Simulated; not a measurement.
Input (B3LYP/def2-TZVPD):

Input:
```yaml
crystal:
  periodic: [false, false, false]
  atoms:
    - {symbol: C, position_ang: [-0.55982290, -0.38935176, -0.14055642]}
    - {symbol: C, position_ang: [0.69609575, -0.53485567, -0.05058747]}
    - {symbol: O, position_ang: [-0.12653497, 0.88358548, 0.18310703]}
    - {symbol: H, position_ang: [-1.54471547, -0.78451446, -0.32373956]}
    - {symbol: H, position_ang: [1.73935815, -0.73892478, 0.00574662]}
basis:
  gaussian:
    orbitals: def2-TZVPD
hamiltonian:
  xc: {name: B3LYP}
magnetization: {spin_polarized: true, initial_magnetization: 2}
```

Output:

```
Functional definition: B3LYP
integrals: 0.03 GiB planned
634 factors; their error is unknown
mean field: 0.46 GiB planned
mean field evaluation 1: about -4143.7297 eV, gradient 3.1e1 eV
mean field evaluation 2: about -4132.7836 eV, gradient 5.3e1 eV
mean field evaluation 4: about -4147.7805 eV, gradient 5.5e0 eV
mean field evaluation 8: about -4147.9318 eV, gradient 1.8e-1 eV
mean field evaluation 16: about -4147.9278 eV, gradient 2.9e-4 eV
mean field evaluation 32: about -4147.9335 eV, gradient 3.7e-1 eV
mean field -4147.93487689 eV, -152.4337951543 hartree, gradient 1.8e-6 eV, S^2 2.007669; 2 other end points of the search recorded, 0 dependent functions left out
reference -4147.93510173 eV, -152.4338034173 hartree; 12, 10 occupied and 120, 122 virtual orbitals, 634 factors
Total energy: -4147.93510173 eV, -152.4338034173 hartree
```

This state (charge 0, triplet) is run at the relaxed geometry of the species with charge 0 and multiplicity 1, and is a spin state other than that species' own.
